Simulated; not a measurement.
Excited configurations of No I: one electron is placed in a higher orbital outside [Rn] 5f14 7s1. The ground configuration is [Rn] 5f14 7s2. Method: Dirac Kohn-Sham, PBE, spin-unpolarised, spherical densities, point nucleus; open shells fill j = l - 1/2 first; computed with a radial shooting solver on a logarithmic mesh with Libxc functionals. Excitation = E - E(ground); binding = E(ion) - E, where the ion is the core of charge +1; n* = 1/sqrt(2 binding) in atomic units, and the quantum defect is n - n*.

outer orbital  excitation (eV)  binding (eV)     n*  quantum defect  eigenvalue (eV)
6d3/2                    3.650         3.263  2.042           3.958           -0.698
6f5/2                    5.992         0.921  3.844           2.156           -0.431
7p1/2                    2.977         3.936  1.859           5.141           -1.917
7d3/2                    5.478         1.435  3.079           3.921           -0.714
7f5/2                    6.271         0.641  4.606           2.394           -0.367

The Delta-SCF ionisation energy is 6.913 eV (NIST Atomic Spectra Database: 6.626 eV, measured). Self-interaction in the functional shifts the binding energies and quantum defects, so they are the method's values and not measured ones. Spin polarisation and multiplet splitting are left out, so open shells lie too high by an amount that depends on their filling.

Beside tabulated values, note that spin-unpolarised runs miss the spin-polarisation part of the exchange energy of open shells.

Time and hardware: 7 timed runs behind this took 0.18 to 0.26 s of wall time each (median 0.2 s), on one thread (processor not recorded).
